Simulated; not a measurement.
Born–Oppenheimer molecular dynamics of ClH$_{3}$Sn (5 atoms, charge 0, multiplicity 1). It goes on from the last frame of an earlier run, with new velocities.

Level of theory: RKS PBE/def2-SVP.

```yaml
ensemble: NVT, Langevin thermostat
time_step: 0.5 fs
steps_asked: 250
set_temperature: 300 K
friction: 0.005 /fs
temperature_schedule: 62 steps to 300 K, then 188 steps to 600 K
seed: 601298
```

Frames 5 fs apart, positions in Å.

Velocities at 50.0 fs (Å/ps):

```
Sn 0.23 1.27 0.50
H -4.08 9.98 -4.02
Cl 0.70 -0.55 -1.12
H 14.50 9.65 -3.14
H -23.10 10.19 4.83
```

```xyz
5
Properties=species:S:1:pos:R:3 time_fs=50.0 energy_less_start_eV=0.020 T=114
Sn -0.045 0.047 0.016
H -0.168 -0.400 1.705
Cl 2.249 -0.018 -0.756
H -0.673 1.359 -0.734
H -0.580 -1.412 -0.656
5
Properties=species:S:1:pos:R:3 time_fs=55.0 energy_less_start_eV=-0.090 T=296
Sn -0.045 0.051 0.021
H -0.181 -0.309 1.682
Cl 2.252 -0.020 -0.758
H -0.633 1.500 -0.771
H -0.726 -1.381 -0.693
5
Properties=species:S:1:pos:R:3 time_fs=60.0 energy_less_start_eV=-0.115 T=339
Sn -0.045 0.054 0.024
H -0.161 -0.136 1.722
Cl 2.252 -0.020 -0.756
H -0.620 1.616 -0.705
H -0.870 -1.313 -0.765
5
Properties=species:S:1:pos:R:3 time_fs=65.0 energy_less_start_eV=-0.154 T=426
Sn -0.047 0.059 0.026
H -0.109 0.097 1.779
Cl 2.253 -0.016 -0.755
H -0.578 1.558 -0.525
H -0.942 -1.169 -0.792
5
Properties=species:S:1:pos:R:3 time_fs=70.0 energy_less_start_eV=-0.024 T=237
Sn -0.050 0.064 0.029
H -0.053 0.300 1.772
Cl 2.251 -0.011 -0.753
H -0.586 1.597 -0.392
H -0.997 -1.067 -0.781
5
Properties=species:S:1:pos:R:3 time_fs=75.0 energy_less_start_eV=0.062 T=120
Sn -0.054 0.068 0.034
H -0.003 0.368 1.708
Cl 2.245 -0.003 -0.750
H -0.631 1.756 -0.357
H -1.101 -1.085 -0.767
5
Properties=species:S:1:pos:R:3 time_fs=80.0 energy_less_start_eV=-0.037 T=264
Sn -0.056 0.075 0.037
H 0.050 0.280 1.732
Cl 2.233 0.002 -0.748
H -0.621 1.741 -0.376
H -1.132 -1.105 -0.680
5
Properties=species:S:1:pos:R:3 time_fs=85.0 energy_less_start_eV=-0.129 T=376
Sn -0.059 0.085 0.039
H 0.107 0.086 1.782
Cl 2.220 0.006 -0.750
H -0.547 1.593 -0.418
H -1.078 -1.137 -0.555
5
Properties=species:S:1:pos:R:3 time_fs=90.0 energy_less_start_eV=-0.160 T=356
Sn -0.062 0.095 0.039
H 0.145 -0.118 1.786
Cl 2.201 0.010 -0.750
H -0.569 1.616 -0.522
H -1.016 -1.251 -0.462
5
Properties=species:S:1:pos:R:3 time_fs=95.0 energy_less_start_eV=-0.035 T=237
Sn -0.064 0.100 0.038
H 0.180 -0.264 1.706
Cl 2.181 0.013 -0.753
H -0.659 1.684 -0.622
H -0.925 -1.366 -0.428
5
Properties=species:S:1:pos:R:3 time_fs=100.0 energy_less_start_eV=-0.061 T=231
Sn -0.066 0.104 0.037
H 0.192 -0.329 1.684
Cl 2.155 0.013 -0.757
H -0.703 1.568 -0.608
H -0.830 -1.373 -0.453
5
Properties=species:S:1:pos:R:3 time_fs=105.0 energy_less_start_eV=-0.074 T=273
Sn -0.068 0.107 0.037
H 0.158 -0.253 1.733
Cl 2.132 0.007 -0.760
H -0.759 1.466 -0.552
H -0.775 -1.332 -0.555
```

Of the whole run (125 fs, mean temperature of the second half 282 K): The schedule's set-point averaged 500 K over the second half and the system 282 K, so it lags behind the ramp. A run of 0.12 ps of so small a system gives no equilibrium averages.

Time of the run: 5 min on 1 thread of Arm Neoverse V1, on a shared host, peak memory 0.097 GiB.
